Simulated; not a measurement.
Geometry (Å), basis 6-31G*:
```xyz
2

Ga     0.00000     0.00000    -0.38781
F      0.00000     0.00000     1.33579
```

Output of a run of the program:

```
WARN dft: RAYON_NUM_THREADS=1 ignored (pool sized by the plan → 1); use --threads N
Functional definition: PBE0
integrals: 0.01 GiB planned
438 factors; integrals over basis functions are off by at most 1.2e-3 eV
mean field: 0.17 GiB planned
mean field evaluation 1: about -55051.7987 eV, gradient 7.0e1 eV
mean field evaluation 2: about -54810.5354 eV, gradient 1.7e2 eV
mean field evaluation 4: about -55068.8958 eV, gradient 2.9e0 eV
mean field evaluation 8: about -55068.9431 eV, gradient 1.5e-1 eV
mean field evaluation 16: about -55068.9441 eV, gradient 1.5e-5 eV
mean field -55068.94413088 eV, -2023.7463697387 hartree, gradient 1.5e-5 eV, S^2 0.754164; 0 other end points of the search recorded, 0 dependent functions left out
reference -55068.94416590 eV, -2023.7463710258 hartree; 20, 19 occupied and 30, 31 virtual orbitals, 438 factors
Total energy: -55068.94416590 eV, -2023.7463710258 hartree
```

**Question.** Write an input that produces this run.

**Answer.** Several could match; the one computed here: 
Input:
```yaml
crystal:
  periodic: [false, false, false]
  atoms:
    - {symbol: Ga, position_ang: [-0.00000000, -0.00000000, -0.38781025]}
    - {symbol: F, position_ang: [0.00000000, 0.00000000, 1.33579087]}
basis:
  gaussian:
    orbitals: 6-31G*
hamiltonian:
  xc: {name: PBE0}
total_charge: 1
magnetization: {spin_polarized: true, initial_magnetization: 1}
```
